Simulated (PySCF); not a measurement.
Partial charges of `FC[C+]1CCCCC1`

C7H12F (charge +1).
SMILES with atom numbers: `[F:1][CH2:2][C+:3]1[CH2:4][CH2:5][CH2:6][CH2:7][CH2:8]1` (hydrogens: H9, H10 on C2; H11, H12 on C4; H13, H14 on C5; H15, H16 on C6; H17, H18 on C7; H19, H20 on C8)

Geometry (GFN2-xTB, Å), atoms numbered from 1 in this order:
```
atom  x, y, z in Å
F1     2.5711   -1.8260    0.3434
C2     2.3460   -0.5121    0.0903
C3     0.9333   -0.2415   -0.2002
C4    -0.0415   -1.3037   -0.1101
C5    -1.4744   -0.8263   -0.2668
C6    -1.6794    0.3857    0.6457
C7    -0.7756    1.5472    0.2366
C8     0.4820    1.0832   -0.5602
H9     3.0011   -0.2095   -0.7424
H10    2.6725    0.0612    0.9753
H11    0.1138   -1.8471    0.8360
H12    0.2174   -2.0840   -0.8440
H13   -1.6805   -0.5434   -1.3010
H14   -2.1641   -1.6248    0.0013
H15   -1.4603    0.0852    1.6716
H16   -2.7213    0.6981    0.6095
H17   -1.3177    2.2612   -0.3806
H18   -0.4229    2.0775    1.1208
H19    1.2682    1.8372   -0.5304
H20    0.1271    0.9926   -1.5981
```

Density: PBE0/pcSseg-1 (PySCF); schemes: Mulliken, IAO, Hirshfeld and ESP-fitted. Isolated species at its GFN2-xTB geometry (one conformer only).

Problem. Give the atomic charges in each scheme.

Solution. In e:

```
atom                environment  Mulliken     IAO  Hirshfeld  ESP-fitted
  F1             alkyl fluorine    -0.280  -0.284     -0.061      -0.196
  C2             sp3 C–F carbon    +0.294  +0.024     +0.066      +0.062
  C3  formal carbocation centre    -0.298  +0.311     +0.214      +0.323
  C4            ring CH2 carbon    -0.152  -0.285     -0.039      -0.220
  C5            ring CH2 carbon    -0.225  -0.265     -0.050      -0.022
  C6            ring CH2 carbon    -0.234  -0.268     -0.055      -0.153
  C7            ring CH2 carbon    -0.201  -0.247     -0.033      +0.070
  C8            ring CH2 carbon    -0.148  -0.291     -0.035      -0.223
  H9         methylene hydrogen    +0.201  +0.218     +0.107      +0.148
 H10         methylene hydrogen    +0.200  +0.219     +0.107      +0.164
 H11         methylene hydrogen    +0.217  +0.224     +0.098      +0.179
 H12         methylene hydrogen    +0.236  +0.238     +0.109      +0.169
 H13         methylene hydrogen    +0.152  +0.151     +0.057      +0.061
 H14         methylene hydrogen    +0.176  +0.179     +0.074      +0.086
 H15         methylene hydrogen    +0.145  +0.147     +0.052      +0.075
 H16         methylene hydrogen    +0.174  +0.176     +0.070      +0.090
 H17         methylene hydrogen    +0.171  +0.175     +0.071      +0.069
 H18         methylene hydrogen    +0.172  +0.171     +0.065      +0.050
 H19         methylene hydrogen    +0.171  +0.183     +0.081      +0.097
 H20         methylene hydrogen    +0.228  +0.227     +0.104      +0.174
```

Mean size of the charges over all atoms: IAO 0.214 e, Mulliken 0.204 e, ESP-fitted 0.131 e, Hirshfeld 0.077 e. Each set sums to the total charge, 1, to within 0.001 e. The IAO scheme counts the electrons in orthogonalised intrinsic atomic orbitals, a minimal basis polarised so that it spans the occupied orbitals exactly.

Lowest charge. The schemes don't all agree: Mulliken C3 (-0.298); IAO C8 (-0.291); Hirshfeld F1 (-0.061); ESP-fitted C8 (-0.223).

Highest charge. The schemes don't all agree: Mulliken C2 (+0.294); IAO C3 (+0.311); Hirshfeld C3 (+0.214); ESP-fitted C3 (+0.323).

Problem. Sum the charges by element, for elements with more than one atom.

Solution. 
```tsv
element	atoms	Mulliken	IAO	Hirshfeld	ESP-fitted
C	7	-0.963	-1.022	+0.067	-0.164
H	12	+2.244	+2.306	+0.993	+1.360
```

Problem. How many electrons does the ESP-fitted scheme count on C3?

Solution. Z − q = 6 − (+0.323) = 5.677.

Problem. How closely do the schemes follow one another over all atoms?

Solution. Correlation coefficient and root-mean-square difference: IAO with Hirshfeld 0.94, 0.153 e; Hirshfeld with ESP-fitted 0.90, 0.084 e; IAO with ESP-fitted 0.87, 0.116 e; Mulliken with IAO 0.73, 0.156 e; Mulliken with Hirshfeld 0.54, 0.175 e; Mulliken with ESP-fitted 0.50, 0.180 e.

The run behind these numbers computed NMR shieldings as well. Hardware: one thread, Arm Neoverse V2 (aarch64), no GPU, on a shared host. Cost: 31 s (grids of density and orbitals included), 0.87 GiB resident at most.
